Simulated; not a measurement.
Reactions of CH₆GaNO (`NC[O][GaH2]`).

Program: an electronic-structure code. Geometries: PBE0-D4/def2-TZVP. ΔE: electronic, gas phase. CCSD(T)/CBS is the MP2 limit (def2-TZVPP, def2-QZVPP) plus CCSD(T) − MP2 in def2-TZVPP, frozen cores. This one scheme is used for every species, atoms too. For atomizations the MP2-based limit and the directly extrapolated one differ by several kJ/mol either way, and by 10 to 25 for some Ge, Se and Sn compounds, so smaller differences from it don't rank the levels. No spin–orbit coupling; open shells (•) take unrestricted orbitals. Spin–orbit coupling would lower the free atoms: a little for C, O; clearly for Ga. Elements past krypton have def2 core potentials. Bonds to Ga, Ge, Sb, Se are less sure, by a few kJ/mol each and by 10 to 20 or more in all where they break to atoms, as the def2 sets lack core-valence functions. Scalar relativity is left out up to krypton. Each species was taken in one conformer, which may not be the lowest. Close contacts that the SMILES don't draw, and that count in the energies: Ga···S 2.62 Å in `S[CH2][GaH2]`.

(1) Order these by ΔE at CCSD(T)/CBS, lowest first. (Estimate.)
A. `NC[O][GaH2]` → `[CH2]N`• + `[O][GaH2]`•
B. `NC[O][GaH2]` + H₂ → `C[O][GaH2]` + NH₃
C. `NC[O][GaH2]` + `C[SiH2]N` → `NCC[SiH2]N` + `[OH][GaH2]`
D. `NC[O][GaH2]` → C• + Ga• + 6 H• + N• + O•
E. `NC[O][GaH2]` + `S[CH2][GeH3]` → `S[CH2][GaH2]` + `NC[O][GeH3]`
F. `NC[O][GaH2]` + BH₃ → `BC[O][GaH2]` + NH₃
G. `NC[O][GaH2]` + `CCS` → `CCSCN` + `[OH][GaH2]`
H. `NC[O][GaH2]` + `F[SiH2][SbH][SeH]` → `[GaH2][SbH][SeH]` + `NCO[SiH2]F`

Largest T1 diagnostic: 0.019, for `[O][GaH2]`•.

Results:

(1) H (-87.7 kJ/mol), B (-59.5 kJ/mol), F (-45.5 kJ/mol), G (-25.8 kJ/mol), C (-14.5 kJ/mol), E (+28.6 kJ/mol), A (+403.9 kJ/mol), D (+3309.3 kJ/mol).

Wall times of runs on species here (2 to 15 atoms): PBE0-D4/def2-TZVPP single point (19 runs), 0.05 to 4.9 s each; MP2/def2-QZVPP single point (15 runs), 7 to 42 s each; PBE0-D4/def2-TZVP relaxation (19 runs), 0.15 to 65 s each; PBE0-D4/def2-TZVP vibrational analysis (16 runs), 0.15 s to 2.7 min each. They ran on 2 to 4 threads of various AMD EPYC, Arm Neoverse and Intel Xeon processors (where recorded). Some hosts were shared with other jobs. The program was a development build.
